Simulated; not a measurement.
Problem. The radium ion Ra73+, configuration [Ne] 3s2 3p3. All-electron calculation, Dirac Kohn-Sham, relativistic LDA (MacDonald-Vosko exchange, VWN5 correlation), spin-unpolarised, spherical densities, finite nucleus; open shells fill j = l - 1/2 first; Fermi nuclear charge, rms radius 5.7211 fm. Program: a radial shooting solver on a logarithmic mesh with Libxc functionals.

Spin-orbit splittings of the eigenvalues, e(l+1/2) - e(l-1/2), with zeta = 2 splitting/(2l+1) and mean radii in bohr:

| shell | occ. | splitting (eV) | zeta (eV) | <r> j=l-1/2 | <r> j=l+1/2 |
|---|---|---|---|---|---|
| 2p | 6 | ? | ? | 0.04890 | 0.05823 |
| 3p | 3 | 837.7 | 558.5 | 0.1371 | 0.1511 |
| 3d | 0 | 188.9 | 75.55 | 0.1285 | 0.1328 |

Estimate the 2p splitting.

Solution. 3096 eV (zeta = 2064 eV).

Timing: the calculation behind this needed 0.09 s of wall time on one thread (processor not recorded).
